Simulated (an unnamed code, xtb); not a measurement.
## C5H11NS: which of two isomers lies lower

We compare a, `[H]/N=C(\S)CCCC`, a singlet, with b, `CCCCC(N)=S`, a singlet. Both are isolated molecules in the gas phase, relaxed with B3LYP-D3(BJ)/def2-SVP, each in the lowest conformer that the search found.

a (Å):

```yaml
atoms:
  - { symbol: C, position_ang: [0.8970, 1.1310, -2.3652] }
  - { symbol: C, position_ang: [0.6531, -0.3752, -2.4657] }
  - { symbol: C, position_ang: [0.2582, -1.0410, -1.1425] }
  - { symbol: C, position_ang: [1.2609, -0.8294, 0.0062] }
  - { symbol: C, position_ang: [2.6810, -1.2025, -0.3470] }
  - { symbol: N, position_ang: [3.5771, -0.3124, -0.4723] }
  - { symbol: S, position_ang: [3.0206, -2.9508, -0.6421] }
  - { symbol: H, position_ang: [0.0293, 1.6489, -1.9218] }
  - { symbol: H, position_ang: [1.7806, 1.3508, -1.7471] }
  - { symbol: H, position_ang: [1.0716, 1.5689, -3.3606] }
  - { symbol: H, position_ang: [1.5594, -0.8672, -2.8597] }
  - { symbol: H, position_ang: [-0.1435, -0.5771, -3.2024] }
  - { symbol: H, position_ang: [0.1136, -2.1214, -1.3136] }
  - { symbol: H, position_ang: [-0.7195, -0.6526, -0.8078] }
  - { symbol: H, position_ang: [1.2904, 0.2281, 0.3048] }
  - { symbol: H, position_ang: [0.9402, -1.4111, 0.8870] }
  - { symbol: H, position_ang: [4.4904, -0.7038, -0.7273] }
  - { symbol: H, position_ang: [1.8219, -3.4402, -0.2543] }
```

b (Å):

```yaml
atoms:
  - { symbol: C, position_ang: [0.1966, -1.9677, 2.8904] }
  - { symbol: C, position_ang: [-0.4209, -0.8145, 2.1012] }
  - { symbol: C, position_ang: [0.0057, -0.8025, 0.6333] }
  - { symbol: C, position_ang: [-0.6075, 0.3545, -0.1584] }
  - { symbol: C, position_ang: [-0.1406, 0.4356, -1.6005] }
  - { symbol: N, position_ang: [-1.1266, 0.5842, -2.5066] }
  - { symbol: S, position_ang: [1.4570, 0.3743, -2.0378] }
  - { symbol: H, position_ang: [-0.0981, -2.9425, 2.4677] }
  - { symbol: H, position_ang: [-0.1178, -1.9520, 3.9458] }
  - { symbol: H, position_ang: [1.2977, -1.9191, 2.8669] }
  - { symbol: H, position_ang: [-1.5231, -0.8689, 2.1673] }
  - { symbol: H, position_ang: [-0.1392, 0.1472, 2.5673] }
  - { symbol: H, position_ang: [-0.2728, -1.7580, 0.1543] }
  - { symbol: H, position_ang: [1.1019, -0.7292, 0.5523] }
  - { symbol: H, position_ang: [-0.3294, 1.3078, 0.3244] }
  - { symbol: H, position_ang: [-1.7103, 0.2942, -0.1199] }
  - { symbol: H, position_ang: [-0.8806, 0.6705, -3.4867] }
  - { symbol: H, position_ang: [-2.1019, 0.6202, -2.2352] }
```

Problem. Estimate E(b) − E(a) at the level CCSD(T)/def2-SVP + ΔMP2/def2-TZVPP.

Solution. Calculated at CCSD(T)/def2-SVP + ΔMP2/def2-TZVPP: E(b) − E(a) = −8.9 kcal/mol, so structure b lies lower.

The same difference at several levels:

```tsv
level	geometry	E(b) − E(a) (kcal/mol)	departure from the last row (kcal/mol)	job, with rough time for the two
B3LYP-D3(BJ)/def2-SVP	B3LYP-D3(BJ)/def2-SVP	−11.7	−2.8	optimisation, 5 min
HF/def2-SVP	B3LYP-D3(BJ)/def2-SVP	−14.2	−5.3	part of the CCSD(T) run
MP2/def2-SVP	B3LYP-D3(BJ)/def2-SVP	−10.5	−1.6	part of the CCSD(T) run
CCSD(T)/def2-SVP	B3LYP-D3(BJ)/def2-SVP	−9.1	−0.2	single point
CCSD(T)/def2-SVP + ΔMP2/def2-TZVPP	B3LYP-D3(BJ)/def2-SVP	−8.9		single point, 4 min
```

As drawn, b has 1 C–N, 1 C=S, 1 N–H in place of 1 C=N, 1 C–S, 1 S–H.

The levels shown agree on the order. The largest departure from CCSD(T)/def2-SVP + ΔMP2/def2-TZVPP is that of HF/def2-SVP, 5.3 kcal/mol. Levels run at GFN2-xTB geometries aren't shown. The last row adds to CCSD(T) the change of the MP2 difference between the two basis sets, here +0.2 kcal/mol.

With thermal terms from frequencies at re-optimised GFN2-xTB minima (ideal gas, soft modes damped towards free rotors, one conformer each, 298.15 K, 1 atm): the zero-point term adds +1.6 kcal/mol; ΔH is −7.1 and ΔG −7.8 kcal/mol.

The correlated steps freeze 11 core orbitals. Codes used: unnamed code, xtb 6.7.1; the last row on 2 threads of Arm Neoverse V2 on a shared host.
